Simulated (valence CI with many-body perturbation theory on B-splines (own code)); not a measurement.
## E1 line list for Fm⁶⁸⁺

Calculated by valence CI with perturbative core correlation (CI+MBPT): four valence electrons over a frozen Dirac-Fock core [Ar] 3d10, radial functions for each j: 11 s, 11 p, 10 d, 8 f, 5 g, 2 h, with the one-electron correlation potential Σ1, the two-electron term Σ2, the three-electron term Σ3, Breit, model QED; selected CI, second order for the rest, scaled by the run's own slope (own B-spline code, finite nucleus).

No measured spectrum was set against this ion. As an estimate, large intervals hold to a few tenths of a per cent, small ones and those within an open d or f shell to about a per cent. Among the levels kept, up to 610 cm⁻¹ of a level comes from second order outside the variational space, and about a tenth of that is noise between levels of different J, which matters for small intervals.

Lines 101 to 150 of 572 in falling wavelength, among levels below 1909.5 eV, chosen from the strongest by gf and those to the six lowest levels. Wavelengths and rates use the calculated energies. Electric multipoles are in the length gauge, E1 and E2 with the static RPA response of the core. Weak lines are less certain than strong ones. Lines between different terms over intervals too small for the method are left out, as are lines whose strength nearly cancels. Where a level lies close to another of its J and parity, the split of strength between their lines is uncertain. The highest levels of a list are the least certain.

Levels are named by their leading jj configuration (3d3/2^4 stands for four electrons in 3d with j = 3/2), which in mixed levels can hold well under half, so a name can repeat and another be missing. Letters in brackets count levels of one name in rising energy.

| λ vac (nm) | Upper | Lower | A (s⁻¹) | S (a.u.) |
| --- | --- | --- | --- | --- |
| 4.191 | (4s 4p1/2 4p3/2 4f7/2) J=4 [b] | (4s 4p1/2 4p3/2 4d5/2) J=4 [b] | 9.70e+10 | 3.17e-02 |
| 4.191 | (4s 4p1/2 4p3/2 4f7/2) J=5 [b] | (4s 4p1/2 4p3/2 4d5/2) J=4 [b] | 1.56e+11 | 6.23e-02 |
| 4.188 | (4s 4p1/2^2 4f7/2) J=3 | (4s 4p1/2^2 4d5/2) J=2 | 4.57e+11 | 1.16e-01 |
| 4.187 | (4s 4p1/2 4p3/2 4f7/2) J=2 [c] | (4s 4p1/2 4p3/2 4d5/2) J=1 [c] | 2.04e+11 | 3.70e-02 |
| 4.185 | (4s 4p1/2 4p3/2 4f7/2) J=3 [b] | (4s 4p1/2 4p3/2 4d5/2) J=2 [b] | 1.38e+11 | 3.50e-02 |
| 4.177 | (4s 4p1/2 4p3/2 4f5/2) J=4 [d] | (4s 4p1/2 4p3/2 4d5/2) J=3 [a] | 8.75e+10 | 2.83e-02 |
| 4.176 | (4s 4p1/2 4p3/2 4f7/2) J=2 [a] | (4s 4p1/2 4p3/2 4d5/2) J=1 [a] | 2.99e+11 | 5.38e-02 |
| 4.162 | (4s 4p1/2 4p3/2 4f7/2) J=3 [c] | (4s 4p1/2 4p3/2 4d5/2) J=2 [b] | 9.73e+10 | 2.42e-02 |
| 4.160 | (4s 4p1/2 4p3/2 4f7/2) J=3 [e] | (4s 4p1/2 4p3/2 4d5/2) J=2 [c] | 2.15e+11 | 5.35e-02 |
| 4.139 | (4s^2 4p1/2 4f7/2) J=4 | (4s^2 4p1/2 4d5/2) J=3 | 4.62e+11 | 1.46e-01 |
| 4.136 | (4s 4p1/2 4p3/2 4f7/2) J=4 [b] | (4s 4p1/2 4p3/2 4d5/2) J=3 [b] | 1.92e+11 | 6.03e-02 |
| 4.121 | (4s^2 4p1/2 4f7/2) J=3 | (4s^2 4p1/2 4d5/2) J=2 | 5.54e+11 | 1.34e-01 |
| 4.119 | (4s^2 4d3/2 4f7/2) J=3 | (4s^2 4d3/2 4d5/2) J=2 | 3.11e+11 | 7.51e-02 |
| 4.114 | (4s 4p1/2 4p3/2 4f7/2) J=3 [a] | (4s 4p1/2 4p3/2 4d5/2) J=2 [a] | 3.46e+11 | 8.33e-02 |
| 4.096 | (4s 4p1/2^2 4f7/2) J=4 | (4s 4p1/2^2 4d5/2) J=3 | 4.23e+11 | 1.29e-01 |
| 4.094 | (4s 4p1/2 4p3/2 4f7/2) J=4 [c] | (4s 4p1/2 4p3/2 4d5/2) J=4 [c] | 6.84e+10 | 2.09e-02 |
| 4.088 | (4s 4p1/2 4p3/2 4f7/2) J=5 [c] | (4s 4p1/2 4p3/2 4d5/2) J=4 [c] | 2.68e+11 | 9.94e-02 |
| 4.083 | (4s 4p1/2 4p3/2 4f7/2) J=2 [b] | (4s 4p1/2 4p3/2 4d5/2) J=2 [b] | 2.43e+11 | 4.08e-02 |
| 4.079 | (4s^2 4p3/2 4f7/2) J=3 | (4s^2 4p3/2 4d5/2) J=2 | 4.88e+11 | 1.15e-01 |
| 4.078 | (4s^2 4d3/2 4f7/2) J=4 | (4s^2 4d3/2 4d5/2) J=3 | 3.41e+11 | 1.03e-01 |
| 4.075 | (4s 4p1/2 4p3/2 4f7/2) J=3 [c] | (4s 4p1/2 4p3/2 4d5/2) J=3 [b] | 1.12e+11 | 2.61e-02 |
| 4.062 | (4s^2 4p3/2^2) J=2 | (4s 4p1/2^2 4p3/2) J=1 | 3.28e+08 | 5.43e-05 |
| 4.057 | (4s 4p1/2 4p3/2 4f7/2) J=4 [c] | (4s 4p1/2 4p3/2 4d5/2) J=3 [c] | 7.80e+10 | 2.31e-02 |
| 4.045 | (4s 4p1/2 4p3/2 4f7/2) J=3 [d] | (4s 4p1/2 4p3/2 4d5/2) J=3 [c] | 1.17e+11 | 2.69e-02 |
| 4.030 | (4s^2 4d3/2 4f7/2) J=5 | (4s^2 4d3/2 4d5/2) J=4 | 3.67e+11 | 1.30e-01 |
| 4.029 | (4s 4p1/2 4p3/2 4f7/2) J=4 [d] | (4s 4p1/2 4p3/2 4d5/2) J=3 [c] | 4.56e+11 | 1.33e-01 |
| 4.011 | (4s^2 4d3/2 4f7/2) J=3 | (4s^2 4d3/2 4d5/2) J=3 | 1.21e+11 | 2.70e-02 |
| 3.985 | (4s 4p1/2 4p3/2 4f7/2) J=6 | (4s 4p1/2 4p3/2 4d5/2) J=5 | 4.96e+11 | 2.02e-01 |
| 3.969 | (4s 4p1/2 4p3/2 4f7/2) J=4 [c] | (4s 4p1/2 4p3/2 4d5/2) J=4 [b] | 7.37e+10 | 2.05e-02 |
| 3.968 | (4s^2 4p3/2 4f7/2) J=5 | (4s^2 4p3/2 4d5/2) J=4 | 6.73e+11 | 2.28e-01 |
| 3.964 | (4s 4p1/2 4p3/2 4f7/2) J=5 [c] | (4s 4p1/2 4p3/2 4d5/2) J=4 [b] | 2.49e+11 | 8.41e-02 |
| 3.958 | (4s 4p1/2 4p3/2 4f7/2) J=2 [a] | (4s 4p1/2 4p3/2 4d5/2) J=2 [a] | 1.66e+11 | 2.55e-02 |
| 3.956 | (4s 4p1/2 4p3/2 4f7/2) J=5 [a] | (4s 4p1/2 4p3/2 4d5/2) J=4 [a] | 5.94e+11 | 2.00e-01 |
| 3.941 | (4s^2 4p3/2 4f7/2) J=4 | (4s^2 4p3/2 4d5/2) J=4 | 1.73e+11 | 4.71e-02 |
| 3.930 | (4s 4p1/2 4p3/2 4f7/2) J=5 [b] | (4s 4p1/2 4p3/2 4d5/2) J=5 | 1.90e+11 | 6.25e-02 |
| 3.925 | (4s^2 4p3/2 4f7/2) J=2 | (4s^2 4p3/2 4d5/2) J=2 | 2.78e+11 | 4.15e-02 |
| 3.895 | (4s 4p1/2 4p3/2 4f7/2) J=4 [d] | (4s 4p1/2 4p3/2 4d5/2) J=3 [b] | 1.05e+11 | 2.76e-02 |
| 3.883 | (4s^2 4p3/2^2) J=0 | (4s 4p1/2^2 4p3/2) J=1 | 1.58e+09 | 4.56e-05 |
| 3.882 | (4s 4p1/2 4p3/2 4f5/2) J=4 [c] | (4s 4p1/2 4p3/2 4d5/2) J=4 [a] | 9.72e+10 | 2.53e-02 |
| 3.793 | (4s^2 4p3/2^2) J=2 | (4s 4p1/2^2 4p3/2) J=2 | 1.29e+09 | 1.73e-04 |
| 3.769 | (4s 4p1/2 4d5/2^2) J=2 [a] | (4s 4p1/2 4p3/2 4d5/2) J=1 [c] | 1.56e+11 | 2.06e-02 |
| 3.710 | (4s 4p1/2 4d3/2 4d5/2) J=4 [b] | (4s 4p1/2 4p3/2 4d3/2) J=3 [c] | 9.24e+10 | 2.10e-02 |
| 3.689 | (4s 4p1/2 4d3/2 4d5/2) J=3 [d] | (4s 4p1/2 4p3/2 4d3/2) J=2 [d] | 1.28e+11 | 2.22e-02 |
| 3.681 | (4s 4p1/2 4d5/2^2) J=4 [a] | (4s 4p1/2 4p3/2 4d5/2) J=3 [c] | 4.03e+11 | 8.92e-02 |
| 3.675 | (4s 4p1/2 4d5/2^2) J=3 [a] | (4s 4p1/2 4p3/2 4d5/2) J=2 [c] | 4.83e+11 | 8.28e-02 |
| 3.673 | (4s 4p1/2 4d3/2 4d5/2) J=3 [b] | (4s 4p1/2 4p3/2 4d3/2) J=3 [c] | 1.21e+11 | 2.08e-02 |
| 3.667 | (4s 4p1/2 4d5/2^2) J=2 [a] | (4s 4p1/2 4p3/2 4d5/2) J=1 [b] | 2.62e+11 | 3.18e-02 |
| 3.657 | (4s 4p1/2 4d3/2 4d5/2) J=4 [b] | (4s 4p1/2 4p3/2 4d3/2) J=3 [b] | 1.46e+11 | 3.17e-02 |
| 3.656 | (4s 4p1/2 4p3/2 4f5/2) J=3 [a] | (4s 4p1/2 4p3/2 4d3/2) J=3 [c] | 1.15e+11 | 1.94e-02 |
| 3.652 | (4s 4p1/2 4p3/2 4d5/2) J=2 [b] | (4s 4p1/2 4p3/2^2) J=2 [b] | 3.34e+11 | 4.01e-02 |

Cost: the calculation behind this needed 2.6 min on one thread of Arm Neoverse V1. The host was shared with other jobs.
